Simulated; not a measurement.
The numbers below are computed, except where a source is named.
Mt I, 109 electrons, occupied as [Rn] 5f14 6d7 7s2 (a chosen configuration; the ground configuration is not known). Code: a radial shooting solver on a logarithmic mesh with Libxc functionals. Model: scalar-relativistic Kohn-Sham, revPBE, spin-polarised, spherical densities, finite nucleus; open shells are filled with parallel spins first (spin-orbit coupling, left out, can overturn this in heavy ions); Fermi nuclear charge, rms radius 6.02 fm (estimated from 0.836 A^(1/3) + 0.57 fm).

Local quantities along the radius. ELF = 1/(1 + alpha^2) is the electron localisation function; alpha = (tau - tau_W)/tau_unif compares the Pauli kinetic energy density with that of the uniform gas (summed over spins); r v_xc is r times the local exchange-correlation potential of spin up (hartree bohr); s = |grad rho|/(2 (3 pi^2)^(1/3) rho^(4/3)) is the reduced gradient. tau is taken from the large components.

r (bohr)    ELF    alpha   r v_xc       s
0.000862  1.000  0.01633  -0.1982   1.023
0.001012  1.000  0.01846  -0.2118  0.9560
0.001187  1.000  0.02111  -0.2274  0.8984
0.001382  0.999  0.02426  -0.2440  0.8520
0.001622  0.999  0.02849  -0.2634  0.8115
0.001888  0.999  0.03370  -0.2835  0.7805
0.002216  0.998  0.04097  -0.3062  0.7558
0.0026    0.997  0.05088  -0.3303  0.7388
0.003027  0.996  0.06393  -0.3540  0.7297
0.003552  0.993  0.08348  -0.3793  0.7275
0.004135  0.988   0.1106  -0.4030  0.7322
0.004853  0.977   0.1534  -0.4267  0.7436
0.005695  0.954   0.2199  -0.4483  0.7601
0.00663   0.908   0.3182  -0.4658  0.7769
0.00778   0.814   0.4784  -0.4807  0.7886
0.009057  0.669   0.7027  -0.4913  0.7815
0.01063   0.496    1.008  -0.4997  0.7366
0.01247   0.372    1.299  -0.5090  0.6386
0.01452   0.334    1.412  -0.5289  0.5077
0.01704   0.381    1.276  -0.5758  0.3761
0.01984   0.494    1.011  -0.6448  0.3012
0.02328   0.634   0.7593  -0.7265  0.2863
0.02732   0.729   0.6103  -0.8005  0.3202
0.0318    0.753   0.5722  -0.8536  0.3771
0.03732   0.702   0.6509  -0.8844  0.4423
0.04345   0.570   0.8685  -0.8890  0.4791
0.05099   0.405    1.212  -0.8814  0.4411
0.05983   0.349    1.364  -0.9055  0.3129
0.06965   0.441    1.127   -1.003  0.2084
0.08174   0.607   0.8047   -1.137  0.2052
0.09592   0.695   0.6629   -1.230  0.2828
0.1117    0.650   0.7334   -1.250  0.3775
0.131     0.467    1.068   -1.206  0.4218
0.1526    0.336    1.405   -1.172  0.3197
0.179     0.423    1.167   -1.289  0.1735
0.2101    0.626   0.7736   -1.458  0.1868
0.2446    0.706   0.6455   -1.537  0.3013
0.287     0.626   0.7724   -1.481  0.4523
0.3341    0.404    1.216   -1.331  0.5242
0.3921    0.293    1.554   -1.236  0.3599
0.4601    0.471    1.060   -1.383  0.2052
0.5357    0.633   0.7610   -1.504  0.2521
0.6286    0.627   0.7718   -1.521  0.3632
0.7318    0.536   0.9298   -1.454  0.4487
0.8588    0.459    1.086   -1.369  0.4870
1.008     0.461    1.081   -1.322  0.4982
1.173     0.502   0.9959   -1.299  0.5313
1.377     0.513   0.9736   -1.262  0.5949
1.603     0.483    1.036   -1.210  0.6578
1.881     0.449    1.109   -1.149  0.7161
2.207     0.441    1.125   -1.084  0.7957
2.57      0.442    1.125   -1.006  0.9365
3.016     0.411    1.198  -0.8911   1.198
3.511     0.331    1.423  -0.7396   1.603
4.12      0.207    1.960  -0.5814   2.270
4.835     0.093    3.119  -0.5002   3.355
5.628     0.031    5.588  -0.4662   5.153
6.605     0.007    12.27  -0.3834   8.780
7.689     0.001    31.30  -0.2620   15.82
9.023     0.000    104.5  -0.1479   32.17

On this mesh the ELF has minima near r = 0.015, 0.060, 0.15, 0.39, 0.86 bohr, which separate the shells, and maxima near 0.032 (0.75), 0.096 (0.69), 0.24 (0.71), 0.54 (0.63), 1.4 (0.51), 2.6 (0.44).

The calculation behind this took 0.52 s (wall time) on one thread of Arm Neoverse N1. The host was shared with other jobs.
